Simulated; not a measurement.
Species: Rn XLIII. Configuration: [Kr] 4d8. All-electron calculation, Dirac Kohn-Sham, relativistic LDA (MacDonald-Vosko exchange, VWN5 correlation), spin-unpolarised, spherical densities, finite nucleus; open shells fill j = l - 1/2 first; Fermi nuclear charge, rms radius 5.6915 fm. Program: a radial shooting solver on a logarithmic mesh with Libxc functionals.

Unscreened Slater integrals over Kohn-Sham orbitals (eV). Large and small components are both included. Empty in this configuration: 5s1/2.

| integral | value |
|---|---|
| F0(4d5/2,4d5/2) | 69.494 |
| F2(4d5/2,4d5/2) | 35.324 |
| F4(4d5/2,4d5/2) | 24.049 |
| F0(4d5/2,4d3/2) | 70.217 |
| F2(4d5/2,4d3/2) | 35.607 |
| G2(4d5/2,4d3/2) | 35.359 |
| G4(4d5/2,4d3/2) | 24.082 |
| F0(4d5/2,4p3/2) | 68.939 |
| F2(4d5/2,4p3/2) | 35.153 |
| G1(4d5/2,4p3/2) | 43.268 |
| G3(4d5/2,4p3/2) | 27.821 |
| F0(4d5/2,4p1/2) | 71.558 |
| G3(4d5/2,4p1/2) | 29.010 |
| F0(4d5/2,5s1/2) | 49.234 |
| G2(4d5/2,5s1/2) | 5.7486 |
| F0(4d3/2,4d3/2) | 70.976 |
| F2(4d3/2,4d3/2) | 35.951 |
| F0(4d3/2,4p3/2) | 69.632 |
| F2(4d3/2,4p3/2) | 35.354 |
| G1(4d3/2,4p3/2) | 42.895 |
| G3(4d3/2,4p3/2) | 27.674 |
| F0(4d3/2,4p1/2) | 72.368 |
| G1(4d3/2,4p1/2) | 46.466 |
| F0(4d3/2,5s1/2) | 49.474 |
| G2(4d3/2,5s1/2) | 5.5726 |
| F0(4p3/2,4p3/2) | 68.613 |
| F2(4p3/2,4p3/2) | 35.569 |
| F0(4p3/2,4p1/2) | 71.112 |
| G2(4p3/2,4p1/2) | 35.398 |
| F0(4p3/2,5s1/2) | 49.098 |
| G1(4p3/2,5s1/2) | 5.2035 |
| F0(4p1/2,4p1/2) | 74.072 |
| F0(4p1/2,5s1/2) | 49.957 |
| G1(4p1/2,5s1/2) | 5.0821 |
| F0(5s1/2,5s1/2) | 41.619 |

Cost: the calculation behind this took 0.1 s (wall time) on one thread (processor not recorded).
